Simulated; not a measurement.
The numbers below are computed, except where a source is named.
Task: The table gives one normalised radial function P(r) = r R(r) of At2+ in [Hg] 6p3 (r in bohr). Code: a radial shooting solver on a logarithmic mesh with Libxc functionals. Model: non-relativistic Kohn-Sham, PBEsol, spin-polarised, spherical densities, point nucleus; open shells are filled with parallel spins first (spin-orbit coupling, left out, can overturn this in heavy ions); relativity is left out, which matters for an element this heavy.

r         P
0.001459   0.0010
0.001961   0.0018
0.002658   0.0033
0.003603   0.0058
0.004844   0.0099
0.006564   0.0168
0.008897   0.0279
0.01196    0.0440
0.01621    0.0667
0.02179    0.0928
0.02954    0.1163
0.04003    0.1203
0.05382    0.0843
0.07294   -0.0056
0.09886   -0.1204
0.1329    -0.1717
0.1801    -0.0709
0.2422     0.1390
0.3282     0.2453
0.4448     0.0525
0.598     -0.2753
0.8105    -0.3613
1.09      -0.0295
1.477      0.4743
2.002      0.7451
2.691      0.6523
3.647      0.3612
4.943      0.1212
6.645      0.0230

Which n and l does it have? It may be an empty orbital.

Result: n = 6, l = 1: the number of nodes gives n - l - 1 = 4, the rise at small r (about r^(l+1)) gives l, and the extent must fit the shell. The curve is that of 6p down; the table hardly tells the two spins apart. 6p down (empty): eigenvalue -21.418 eV, 4 radial nodes at r = 0.0718, 0.200, 0.467, 1.11 bohr, <r> = 2.42 bohr, 90 % of the charge inside 3.50 bohr.

Cost: the run behind this took 0.32 s of wall time on one thread (processor not recorded).
